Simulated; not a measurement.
`C=C[SiH2][Si](O)(O)F`, charge 0, multiplicity 1.

**Question.** Give a relaxed structure at PBE0-D4/def2-TZVP (the Gaussian-basis code of the program). (Best estimate.)

**Answer.** The program gave:
Cartesian coordinates in Å:
```
C -0.9470 -1.1402 -1.6278
C 0.2889 -0.6844 -1.8114
Si 1.1604 0.4833 -0.6513
Si 0.0080 0.7129 1.3682
O -0.0403 -0.6358 2.2959
O -1.5358 1.1304 1.0627
F 0.7419 1.8470 2.2305
H -1.4177 -1.8176 -2.3352
H -1.5476 -0.8517 -0.7700
H 0.8282 -1.0103 -2.7002
H 2.5198 -0.0418 -0.3303
H 1.3556 1.8185 -1.2824
H 0.7538 -0.8911 2.7677
H -2.1682 1.0809 1.7834
```
This is one stationary point; other conformers may exist.

Wall-clock time of a run on this molecule (14 atoms): PBE0-D4/def2-TZVP relaxation, 90 s. It ran on one NVIDIA H100 GPU, with 2 threads of AMD EPYC 7R13. The host and GPU were shared, and the program was a development build.
